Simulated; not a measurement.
AlMe2Br (C2H6AlBr), relaxed as a singlet with RKS PBE0-D4/def2-SVP, starting from the GFN2-xTB geometry. Force threshold 0.02 eV/Å.

Start:

```xyz
10

Al   -0.458   -0.218   -0.206
C    -0.317   -0.284    1.774
H    -0.305    0.714    2.226
H     0.600   -0.777    2.112
H    -1.157   -0.826    2.225
C     0.802    0.516   -1.555
H     1.747   -0.036   -1.589
H     1.070    1.559   -1.355
H     0.379    0.482   -2.567
Br   -2.360   -1.130   -1.065
```

(1) Estimate the energy that the relaxation releases and the steps that it takes.

(2) Does the start keep its bonding and symmetry?

(3) Predict the relaxed structure.

## Answers

(1) 1.1 kcal/mol, in 5 steps; 8.5 s on 4 threads of Intel Xeon Platinum 8488C on a shared host. No frequencies were taken in this run, so the end may be a saddle point.

(2) By distances, no bond broke or formed. The bond that changes most is Al1–C2, from 1.99 to 1.95 Å (atoms count from 1). Point group C2 at the start, C2 at the end, both within 0.05 Å.

(3) 
Cartesian coordinates in Å:
```
Al -0.5171 -0.2465 -0.2328
C -0.2948 -0.2680 1.7014
H -0.2782 0.7615 2.0994
H 0.6689 -0.7263 1.9821
H -1.0980 -0.8155 2.2170
C 0.7745 0.4991 -1.4845
H 1.7089 -0.0886 -1.4687
H 1.0495 1.5297 -1.2020
H 0.4048 0.5137 -2.5207
Br -2.4185 -1.1592 -1.0912
```
Bond lengths: 2 × Al–C 1.95 Å; 1 × Al–Br 2.28 Å; 6 × C–H 1.10 Å.
